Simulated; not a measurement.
Tb V, 61 electrons, occupied as [Xe] 4f7. Calculated with a radial shooting solver on a logarithmic mesh with Libxc functionals: scalar-relativistic Kohn-Sham, B86b exchange with PBE correlation, spin-polarised, spherical densities, finite nucleus; open shells are filled with parallel spins first (spin-orbit coupling, left out, can overturn this in heavy ions); Fermi nuclear charge, rms radius 5.06 fm.

Unscreened Slater integrals over Kohn-Sham orbitals (eV). They are taken over the spin-up orbitals.

| integral | value |
|---|---|
| F0(4f,4f) | 32.498 |
| F2(4f,4f) | 15.578 |
| F4(4f,4f) | 9.7987 |
| F6(4f,4f) | 7.0564 |
| F0(4f,5p) | 20.464 |
| F2(4f,5p) | 7.0656 |
| G2(4f,5p) | 3.4436 |
| G4(4f,5p) | 2.7281 |
| F0(4f,5s) | 22.665 |
| G3(4f,5s) | 4.0563 |
| F0(4f,4d) | 35.567 |
| F2(4f,4d) | 17.184 |
| F4(4f,4d) | 10.999 |
| G1(4f,4d) | 20.185 |
| G3(4f,4d) | 12.732 |
| G5(4f,4d) | 9.0180 |
| F0(5p,5p) | 17.031 |
| F2(5p,5p) | 9.2391 |
| F0(5p,5s) | 18.065 |
| G1(5p,5s) | 12.178 |
| F0(5p,4d) | 21.211 |
| F2(5p,4d) | 6.1048 |
| G1(5p,4d) | 1.7003 |
| G3(5p,4d) | 1.6699 |
| F0(5s,5s) | 19.384 |
| F0(5s,4d) | 23.673 |
| G2(5s,4d) | 2.5242 |
| F0(4d,4d) | 39.652 |
| F2(4d,4d) | 20.175 |
| F4(4d,4d) | 13.510 |

Derived for the open shells (J is the average intra-shell exchange parameter used in DFT+U). 4f: F4/F2 = 0.629, F6/F2 = 0.453, J = (286 F2 + 195 F4 + 250 F6)/6435 = 1.263 eV.

Cost: the run behind this took 0.27 s (wall time) on one thread (processor not recorded).
